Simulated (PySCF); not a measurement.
A calculated (r2SCAN0, PySCF 2.14, aug-cc-pVTZ-X2C, the spin-free X2C one-electron Hamiltonian (Gaussian nucleus)) atom or ion has these occupied shells.

```csv
shell,electrons,orbital energy (eV),"rms radius, mean of both spins (bohr)"
1s β,1,-103957.3,0.0163
1s α,1,-103957.3,0.0163
2s α,1,-19170.7,0.0661
2s β,1,-19170.7,0.0661
2p α,3,-16269.9,0.0617
2p β,3,-16269.9,0.0617
3s α,1,-4789.9,0.168
3s β,1,-4789.9,0.168
3p α,3,-3965.2,0.173
3p β,3,-3965.2,0.173
3d α,5,-3147.5,0.158
3d β,5,-3147.5,0.158
4s α,1,-1195.5,0.365
4s β,1,-1195.5,0.365
4p α,3,-922.02,0.391
4p β,3,-922.01,0.391
4d α,5,-613.57,0.412
4d β,5,-613.56,0.412
4f α,7,-286.64,0.420
4f β,7,-286.63,0.420
5s α,1,-256.53,0.778
5s β,1,-256.49,0.778
5p α,3,-173.73,0.874
5p β,3,-173.69,0.874
5d α,5,-77.880,1.06
5d β,5,-77.847,1.06
6s α,1,-42.444,1.80
6s β,1,-42.361,1.80
6p α,3,-23.288,2.21
6p β,3,-22.975,2.21
6d α,1,-6.767,3.94
```

(1) Name the element and its charge.

## Answers

(1) Ra⁺ (radium, charge +1), in [Rn] 6d1, 2D determinant (an excited configuration).
